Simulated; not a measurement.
Results of a calculation; reference values are marked as such.
Species: Hf36+. Configuration: [Kr]. Code: a radial shooting solver on a logarithmic mesh with Libxc functionals. Model: non-relativistic Kohn-Sham, exchange-only B88, spin-polarised, spherical densities, point nucleus; relativity is left out, which matters for an element this heavy.

Normalised radial functions P(r) = r R(r), r in bohr:

r	3d
0.001124	0.0000
0.00144	0.0000
0.001831	0.0001
0.002327	0.0002
0.002958	0.0004
0.003761	0.0008
0.004819	0.0017
0.006127	0.0034
0.007788	0.0068
0.009901	0.0132
0.01259	0.0255
0.016	0.0485
0.0205	0.0919
0.02607	0.1663
0.03314	0.2914
0.04212	0.4901
0.05355	0.7842
0.06862	1.1939
0.08724	1.6591
0.1109	2.0994
0.141	2.3702
0.1792	2.3277
0.2297	1.9088
0.292	1.2714
0.3712	0.6520
0.4718	0.2411
0.5998	0.0589
0.7686	0.0079
0.9771	0.0006
1.242	0.0000

3d: eigenvalue -3158.4 eV, 0 radial nodes, <r> = 0.187 bohr, 90 % of the charge inside 0.288 bohr.

Time and hardware: the run behind this took 0.27 s of wall time on one thread (processor not recorded).
